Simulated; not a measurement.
Reactions of CH8AlNSi (`C[SiH2][NH][AlH2]`).

Isolated molecules relaxed with PBE0-D4/def2-TZVP; ΔE leaves out vibrations. CBS: MP2 limit from def2 TZ/QZ plus the TZ coupled-cluster correction, frozen cores. This one scheme is used for every species. For Ge outer-core shells are correlated without core-valence functions, which leaves a few kJ/mol of doubt a bond. Scalar relativity is left out up to krypton. One conformer a species, not always the lowest. Close contacts that the SMILES don't draw, and that count in the energies: H···Al 1.95 Å in `CB[NH][AlH2]`.

Q: Order these by ΔE at CCSD(T)/CBS, lowest first. (Best estimate.)
A. `C[SiH2][NH][AlH2]` + GeH₄ → `[AlH2][NH][SiH2][GeH3]` + CH₄
B. `C[SiH2][NH][AlH2]` + `F[SiH](F)C#C[SiH3]` → `C[SiH]([SiH3])[NH][AlH2]` + `C#C[SiH](F)F`
C. `C[SiH2][NH][AlH2]` + `CB[CH2][AlH2]` → `C[SiH2][CH2][AlH2]` + `CB[NH][AlH2]`
D. `C[SiH2][NH][AlH2]` + `F[Si](F)(F)[SiH3]` → `C[SiH2][Si](F)(F)F` + `[AlH2][NH][SiH3]`
E. `C[SiH2][NH][AlH2]` + `CB(N)[SiH3]` → `CNB(C)[SiH3]` + `[AlH2][NH][SiH3]`
F. `C[SiH2][NH][AlH2]` + `[NH2][Al]([F])[Cl]` → `C[NH][Al]([F])[Cl]` + `[AlH2][NH][SiH3]`
G. `C[SiH2][NH][AlH2]` + `C[SiH](F)[SiH3]` → `C[SiH2][SiH](F)[SiH3]` + `C[NH][AlH2]`
H. `C[SiH2][NH][AlH2]` + `C[CH2][AlH][O][SiH3]` → `C[SiH2][AlH][O][SiH3]` + `CC[NH][AlH2]`

A: C (-8.2 kcal/mol), A (-4.0 kcal/mol), D (+1.1 kcal/mol), B (+9.2 kcal/mol), E (+19.1 kcal/mol), F (+21.7 kcal/mol), H (+28.9 kcal/mol), G (+36.7 kcal/mol).

Largest T1 diagnostic: 0.013, for `F[Si](F)(F)[SiH3]`.

Wall times of runs on species here (5 to 15 atoms): PBE0-D4/def2-TZVP relaxation (23 runs), 0.85 s to 2.2 min each on 2 to 4 threads, plus one NVIDIA H100 GPU for 2 of the runs; PBE0-D4/def2-TZVP vibrational analysis (18 runs), 1.7 s to 4.8 min each on 2 to 4 threads. They ran on various AMD EPYC, Arm Neoverse and Intel Xeon processors (where recorded). Some hosts and some GPUs were shared, and the program was a development build.
